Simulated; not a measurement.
Consider the substitution at a C–C bond: `CC#CC` + `CB(C)N` → `CNB(C)C` + `C#CC`.

Program: an electronic-structure code. Geometries: PBE0-D4/def2-TZVP. ΔE: electronic, gas phase. CCSD(T)/CBS adds triple-zeta CCSD(T) − MP2 to the extrapolated MP2 energy (def2 sets, frozen cores). This one scheme is used for every species. DFT in def2-TZVPP. Each species was taken in one conformer, which may not be the lowest.

```
             level  ΔE (kcal/mol)
        r2SCAN0-D4           14.7
          BHLYP-D4           13.8
           ωB97M-V           13.5
          PBE-QIDH           14.4
RPA@PBE/def2-TZVPP           11.6
      MP2/def2-SVP           13.2
    MP2/def2-TZVPP           13.7
      HF/CBS(def2)           14.4
```

Question: What does CCSD(T)/CBS give? (Estimate.)

Answer: the program gave: +12.9 kcal/mol. The listed levels differ from it by 1.8, 0.9, 0.6, 1.5, -1.3, 0.3, 0.8, 1.5 kcal/mol.

Largest T1 diagnostic among the species: 0.011.

At CCSD(T), def2-SVP lies −0.8 kcal/mol from the extrapolated value and def2-TZVPP −0.2 kcal/mol. Leaving LDA and LC-ωPBE aside and taking each functional with its dispersion term where it has one, the values, not all of them listed here, spread over 1.6 kcal/mol, from BLYP-D4 to B97M-V. The D4 term adds −0.8 kcal/mol with B3LYP and −0.5 kcal/mol with PBE0; it sums over pairs of atoms, weighted by their polarisabilities, and B3LYP, whose exchange is more repulsive, gets the larger term.

B3LYP here is the variant with VWN-RPA as its local correlation; programs differ in this.

CCSD(T)/CBS has its own doubt, a few kJ/mol and more with outer-core shells, so smaller differences from it don't rank the levels.

Wall-clock times of runs on species here (7 to 15 atoms): LC-wPBE/def2-TZVPP single point, 0.75 s on 4 threads; BHLYP-D4/def2-TZVPP single point (4 runs), 0.8 to 3.5 s each on 2 to 4 threads; wB97M-V/def2-TZVPP single point (4 runs), 2.6 to 14 s each on 2 to 4 threads; PBE0-D4/def2-TZVP vibrational analysis (4 runs), 21 s to 3.6 min each on 2 to 4 threads. They ran on Arm Neoverse V1 or Arm Neoverse V2 (where recorded). Some hosts were shared, and the program was a development build.
